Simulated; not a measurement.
Results of a calculation; reference values are marked as such.
Task: The hassium ion Hs13+ is in [Hg] 5f(5/2: 6, 7/2: 7) 6p(1/2: 2, 3/2: 0). Code: a radial shooting solver on a logarithmic mesh with Libxc functionals. Model: Dirac Kohn-Sham, relativistic LDA (MacDonald-Vosko exchange, VWN5 correlation), spin-unpolarised, spherical densities, finite nucleus; Fermi nuclear charge, rms radius of each element as measured or else 0.836 A^(1/3) + 0.57 fm. Sub-shells are occupied by j as written (lower j first in brackets). One electron is removed from 5f5/2, 6s1/2, 5f7/2, 6p1/2 in turn, with full relaxation. Which removal costs least, and what does each cost?

Result: 5f7/2 265.46 eV; 5f5/2 270.62 eV; 6p1/2 283.56 eV; 6s1/2 319.24 eV. The 5f7/2 electron leaves first.

Cost: 5 timed runs behind this needed 0.19 to 0.21 s of wall time each (median 0.19 s), on one thread (processor not recorded).
